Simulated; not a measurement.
The radon ion Rn2.5+, 83.5 electrons, occupied as [Xe] 4f14 5d10 6p(up 2.5, down 2.5) 6s(up 0.25, down 0.25) (fractional occupations, a model configuration).

Calculated with a radial shooting solver on a logarithmic mesh with Libxc functionals: scalar-relativistic Kohn-Sham, r2SCAN, spin-polarised, spherical densities, finite nucleus; meta-GGA in the generalised Kohn-Sham scheme; Fermi nuclear charge, rms radius 5.6915 fm.

Energy parts (eV):
part                       energy
total                  -640762.66
kinetic                 734281.87
electron-nucleus      -1604850.76
Hartree                 241210.10
exchange-correlation    -11403.89

Orbitals (lengths in bohr, moments of r in powers of bohr; <r^-3> diverges for s and p1/2; r(90%) holds 90 % of the orbital's charge):
orbital  occ.  eigenvalue (eV)   <1/r>  r(90%)  <r^-3>      <r^2>
1s          2        -98697.70   109.2  0.0277       -  0.0003154
2s          2        -18029.31   25.72  0.0985       -   0.004752
2p          6        -15294.49   22.18  0.0948   35860   0.004120
3s          2        -4456.387   9.532   0.239       -    0.03043
3p          6        -3679.967   8.514   0.248    8493    0.03193
3d         10        -2933.243   7.947   0.233   994.5    0.02653
4s          2        -1091.877   4.122   0.510       -     0.1433
4p          6        -836.6383   3.683   0.551    2144     0.1650
4d         10        -554.4228   3.318   0.591   225.4     0.1830
4f         14        -247.4053   2.950   0.638   47.91     0.1963
5s          2        -233.3389   1.783    1.09       -     0.6642
5p          6        -158.8758   1.542    1.24   442.7     0.8505
5d         10         -75.1626   1.231    1.57   35.04      1.298
6s        0.5         -47.6493  0.7244    2.56       -      3.590
6p          5         -31.1219  0.5850    3.12   64.05      5.286

The highest occupied level is 6p at -31.122 eV. The electron density at the nucleus is 4.091e+06 e/bohr^3 (large components only). Summed over all electrons, <r^2> = 54.04 bohr^2, which gives a Langevin (diamagnetic) susceptibility term of -42.8 x 10^-6 cm^3/mol. The density falls to 0.001 e/bohr^3 at r = 3.96 bohr.

Run on one thread of a shared host, so times are rough (Arm Neoverse N1): 0.34 s of CPU time, 0.34 s wall, 11 iterations on 2277 mesh points.
